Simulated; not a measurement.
Reactions of CH5AlClFSi, SMILES `FC[SiH2][AlH][Cl]`.

Gas-phase electronic energies from the program, PBE0-D4/def2-TZVP geometries. CCSD(T)/CBS adds triple-zeta CCSD(T) − MP2 to the extrapolated MP2 energy (def2 sets, frozen cores). This one scheme is used for every species. def2 core potentials past Kr. For I outer-core shells are correlated without core-valence functions, which leaves a few kJ/mol of doubt a bond. One conformer a species, not always the lowest. Close contacts that the SMILES don't draw, and that count in the energies: Al···F 2.02 Å in `FC[SiH2][AlH][Cl]`; F···Al 2.06 Å in `[CH3][AlH][SiH2]CF`.

Task: Order these by ΔE at CCSD(T)/CBS, lowest first. (Best estimate.)
A. `FC[SiH2][AlH][Cl]` + CH₄ → `[CH3][AlH][SiH2]CF` + HCl
B. `FC[SiH2][AlH][Cl]` + `[SiH3]S` → `FCS[SiH3]` + `[SiH3][AlH][Cl]`
C. `FC[SiH2][AlH][Cl]` + HI → `FC[SiH2]I` + `[AlH2][Cl]`
D. `FC[SiH2][AlH][Cl]` + H₂O → `O[SiH2][AlH][Cl]` + fluoromethane
E. `FC[SiH2][AlH][Cl]` → `[SiH3][AlH][Cl]` + `[CH]F`
F. `FC[SiH2][AlH][Cl]` + acetylene → `C#C[SiH2][AlH][Cl]` + fluoromethane
G. `FC[SiH2][AlH][Cl]` + `C#C[SiH3]` → `C#C[SiH2][AlH][Cl]` + `FC[SiH3]`
H. `FC[SiH2][AlH][Cl]` + H–F → `FC[SiH2]F` + `[AlH2][Cl]`

Result: H (-96.8 kJ/mol), D (-68.1 kJ/mol), C (-56.4 kJ/mol), F (-33.3 kJ/mol), G (+26.0 kJ/mol), B (+47.0 kJ/mol), A (+178.5 kJ/mol), E (+401.1 kJ/mol).

Largest T1 diagnostic: 0.018, for `[CH]F`.

Wall times of runs on species here (2 to 13 atoms): PBE0-D4/def2-TZVP relaxation (20 runs), 0.65 s to 2.3 min each; PBE0-D4/def2-TZVP vibrational analysis (18 runs), 0.8 s to 3.6 min each. They ran on 2 to 4 threads of Arm Neoverse V1 or Arm Neoverse V2 (where recorded). Some hosts were shared, so the times are rough. The program was a development build.
